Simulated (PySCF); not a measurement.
One of the candidates below gave these computed data.

All candidates are C6H8F4.

* Rotational structure: rotational constants A, B, C: 1.567, 1.123, 0.894 GHz [PBE0-D3(BJ)/def2-SVP]
* NMR, other nuclei: isotropic shieldings of nuclei other than C and H, by class: 317 (2 F), 378 (2 F) ppm [GIAO CAM-B3LYP/pcSseg-1]
* Valence photoelectron: vertical ionisation energy: 11.22 eV [ΔSCF B3LYP/def2-SVPD]
* 13C NMR: chemical shifts (computed TMS as zero) by class: 120.4 (1 C), 95.1 (2 C), 61.7 (1 C), 33.5 (2 C) ppm [GIAO CAM-B3LYP/pcSseg-1]
* Triplet: lowest triplet excitation (Tamm–Dancoff): 8.37 eV [TDA B3LYP/def2-SVPD]
* UV, first state: lowest singlet excitation: 8.57 eV (145 nm, f = 0.012) [TDDFT B3LYP/def2-SVPD]

Gas-phase values; electronic properties from PySCF, density fitting. Levels stand in brackets. Geometry: PBE0-D3(BJ)/def2-SVP, one conformer, isolated molecule. NMR values are class means; diastereotopic atoms form classes of their own.

Problem. Which candidate is it?
A. `CC(C)(F)CC(F)=C(F)F`
B. `FC(F)[C@H]1[C@H](F)CC[C@@H]1F`
C. `FC(F)C1[C@@H](F)CC[C@@H]1F`
D. `C/C(=C\CF)CC(F)(F)F`
E. `FC[C@@H]1CC[C@@H]1C(F)(F)F`

Solution. B. It is `FC(F)[C@H]1[C@H](F)CC[C@@H]1F`. Numbering: `[F:1][CH:2]([F:3])[C@H:4]1[C@H:5]([F:6])[CH2:7][CH2:8][C@@H:9]1[F:10]`. Its formula, C6H8F4, gives 1 degree of unsaturation: 1 ring and 0 π bonds in the structure found. 6 carbons fall into 4 classes; from least to most shielded: CHF2 carbon [C2] (120.4 ppm), sp3 C–F carbon [C5/C9] (95.1 ppm, 2 C, up to 2.3 ppm apart in this geometry), sp3 CH carbon [C4] (61.7 ppm), ring CH2 carbon [C7/C8] (33.5 ppm, 2 C). The other shieldings belong to: 317 ppm, fluorine of a CF2 group [F1/F3]; 378 ppm, alkyl fluorine [F6/F10]. The first electron is taken from the HOMO, whose largest Löwdin shares are 0.21 on an alkyl fluorine, 0.14 on the sp3 CH carbon, 0.12 on an sp3 C–F carbon and 0.10 on an alkyl fluorine. The optimised geometry has point group C1 and is an asymmetric top.

The others, at the same levels:
- `FC(F)C1[C@@H](F)CC[C@@H]1F` fails: it has 6 carbon classes against 4; its computed 13C shifts are 118.7 (1 C), 95.5 (1 C), 94.8 (1 C), 56.3 (1 C), 32.9 (1 C), 31.2 (1 C) ppm, lowest singlet excitation is 8.41 eV (148 nm, f = 0.008) (against 8.57 eV) and lowest triplet excitation (Tamm–Dancoff) is 8.13 eV (against 8.37 eV).
- `C/C(=C\CF)CC(F)(F)F` fails: it has 6 carbon classes against 4; its computed 13C shifts are 142.2 (1 C), 139.5 (1 C), 133.2 (1 C), 81.1 (1 C), 48.9 (1 C), 18.1 (1 C) ppm, lowest singlet excitation is 6.69 eV (185 nm, f = 0.274) (against 8.57 eV) and vertical ionisation energy is 9.69 eV (against 11.22 eV).
- `FC[C@@H]1CC[C@@H]1C(F)(F)F` fails: it has 6 carbon classes against 4; its computed 13C shifts are 136.1 (1 C), 86.5 (1 C), 41.3 (1 C), 36.3 (1 C), 27.2 (1 C), 20.2 (1 C) ppm, lowest singlet excitation is 8.05 eV (154 nm, f = 0.005) (against 8.57 eV) and vertical ionisation energy is 10.99 eV (against 11.22 eV).
- `CC(C)(F)CC(F)=C(F)F` fails: it has 5 carbon classes against 4; its computed 13C shifts are 168.3 (1 C), 135.1 (1 C), 92.2 (1 C), 41.0 (1 C), 28.6 (2 C) ppm, lowest singlet excitation is 6.23 eV (199 nm, f = 0.011) (against 8.57 eV) and vertical ionisation energy is 9.43 eV (against 11.22 eV).

Each candidate is one conformer, not necessarily the lowest. Dipoles, sizes and rotational constants follow the conformer. The torsions of the flexible species, by atom-mapped SMILES:
- `[CH3:1]/[C:2](=[CH:3]\[CH2:4][F:5])[CH2:6][C:7]([F:8])([F:9])[F:10]`: C2–C3–C4–F5 137°, C1–C2–C6–C7 73°, C2–C6–C7–F8 57°
- `[F:1][CH2:2][C@@H:3]1[CH2:4][CH2:5][C@@H:6]1[C:7]([F:8])([F:9])[F:10]`: F1–C2–C3–C4 -67°, C5–C6–C7–F8 72°
- `[CH3:1][C:2]([CH3:3])([F:4])[CH2:5][C:6]([F:7])=[C:8]([F:9])[F:10]`: C1–C2–C5–C6 58°, C2–C5–C6–F7 -81°

The conformers of `FC(F)[C@H]1[C@H](F)CC[C@@H]1F` and `FC(F)C1[C@@H](F)CC[C@@H]1F` aren't listed.

Wall time of the runs with 18 atoms in the input: CAM-B3LYP/pcSseg-1 NMR shielding (5 runs), 33 to 84 s each; PBE0-D3(BJ)/def2-SVP geometry optimisation, 2.3 min; TDDFT B3LYP/def2-SVPD (5 runs), 92 s to 14 min each. They ran on one thread of various Arm Neoverse and Intel Xeon processors. Each time covers all that its run computed. The hosts were shared with other jobs.
